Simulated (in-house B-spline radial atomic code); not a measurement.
Atomic self-consistent-field run: Sg. Method: scalar-relativistic (X2C) B3LYP, spin-polarised, spherical fractional occupations, Fermi nucleus of rms radius 5.96664 fm. Calculated with a B-spline radial code for spherical atoms.

Command:
```bash
python run_scf.py task.json out
```
Settings (nuclear radius in fm, mass in u):
```
Z                106
configuration    [Rn] 5f14 6d4 7s2
hamiltonian      x2c
method           b3lyp
spin_polarised   True
nucleus          fermi
rms_radius       5.96664
atomic_mass      269.12849
speed_of_light   137.035999084
```

Output (hartree, bohr):
```
 radial grid: 76 intervals, B-splines of order 8, outer radius 50 bohr

 iter        energy (Eh)    residual
    1      -40527.441626    2.56e+00
    2      -40530.152666    3.50e-01
    3      -40532.119482    8.87e-02
    4      -40532.284458    4.32e-02
    5      -40532.277234    2.12e-02
    6      -40532.287763    1.46e-02
    7      -40532.295307    1.41e-03
    8      -40532.295380    1.03e-04
    9      -40532.295381    2.01e-05
   10      -40532.295381    9.22e-07

 total energy                    -40532.29538
 kinetic                           54735.1211
 electron-nucleus                -109436.8283
 Hartree                           14810.4811
 exact exchange                     -125.6748
 exchange-correlation               -515.3945

 orbital      occ     eigenvalue          <r>       <r^2>       <1/r>       r_max
 1s up      1.000     -6063.0447   0.00984028 0.000144998     198.864    0.004933
 1s down    1.000     -6063.0448   0.00984028 0.000144998     198.864    0.004933
 2s up      1.000     -1202.3260    0.0443775  0.00241428     48.9862     0.03786
 2s down    1.000     -1202.3226    0.0443775  0.00241427     48.9863     0.03786
 2p up      3.000      -950.5442    0.0435355   0.0023505     30.2682     0.03317
 2p down    3.000      -950.5409    0.0435354  0.00235049     30.2683     0.03317
 3s up      1.000      -317.7384     0.117489   0.0159852     16.6815      0.1096
 3s down    1.000      -317.7376     0.117489   0.0159852     16.6815      0.1096
 3p up      3.000      -249.5904     0.124541   0.0181434     11.8358      0.1152
 3p down    3.000      -249.5895     0.124541   0.0181433     11.8358      0.1152
 3d up      5.000      -197.7835     0.115811   0.0156756     10.3426     0.09557
 3d down    5.000      -197.7813     0.115812   0.0156758     10.3426     0.09557
 4s up      1.000       -88.0356     0.252812   0.0723732     6.91755      0.2431
 4s down    1.000       -88.0328     0.252813   0.0723738     6.91743      0.2431
 4p up      3.000       -65.7380      0.27727   0.0875015     5.28726      0.2653
 4p down    3.000       -65.7356     0.277269   0.0875005     5.28721      0.2653
 4d up      5.000       -46.2196     0.288527   0.0957608      4.6225      0.2697
 4d down    5.000       -46.2162     0.288529   0.0957614     4.62242      0.2697
 5s up      1.000       -21.4834     0.507321    0.288056     3.09219      0.4892
 5s down    1.000       -21.4764     0.507353    0.288096     3.09206      0.4892
 5p up      3.000       -14.1325     0.576336    0.373105     2.44108      0.5492
 5p down    3.000       -14.1262     0.576402    0.373179     2.44067      0.5492
 4f up      7.000       -28.0836     0.276418   0.0883353     4.24728      0.2285
 4f down    7.000       -28.0814      0.27641   0.0883298     4.24737      0.2285
 5d up      5.000        -7.2688     0.663151    0.499134     2.02599      0.6117
 5d down    5.000        -7.2625     0.663055    0.498871     2.02586      0.6118
 6s up      1.000        -3.4284      1.09009     1.32768     1.28537       1.004
 6s down    1.000        -3.3939      1.08381     1.31165     1.29447       1.002
 6p up      3.000        -1.6117      1.37035     2.11484    0.956543       1.215
 6p down    3.000        -1.5418      1.35683     2.07251    0.968131       1.208
 5f up      7.000        -1.1695     0.866659    0.893127     1.51553      0.7049
 5f down    7.000        -1.1548     0.859801    0.876071     1.52413      0.7043
 6d up      4.000        -0.1773      2.32697     6.48457    0.558937       1.751
 7s up      1.000        -0.2930      2.96776     9.99062    0.431613       2.524
 7s down    1.000        -0.2371      3.13414      11.225    0.406743       2.595

 Slater integrals (Eh)
   F0(6d up,6d up)               0.392047
   F2(6d up,6d up)               0.200416
   F4(6d up,6d up)               0.130917
   F0(6d up,7s up)               0.335107
   G2(6d up,7s up)               0.131209
   F0(6d up,7s down)             0.323755
   F0(7s up,7s up)               0.304184
   F0(7s up,7s down)             0.296013
   F0(7s down,7s down)           0.288474
```

Time taken, with all properties: 0.63 s on 1 thread of Arm Neoverse V2 (shared host).

Caution: exact exchange at fractional occupations of open shells leaves self-interaction of up to several eV.

One-electron X2C: radii and densities carry no picture-change correction, so inner-shell <1/r> comes out high (for 1s by about 2 % at Z = 33, 5 % at 54, 10 % at 75, 30 % at 118) and <r> low.
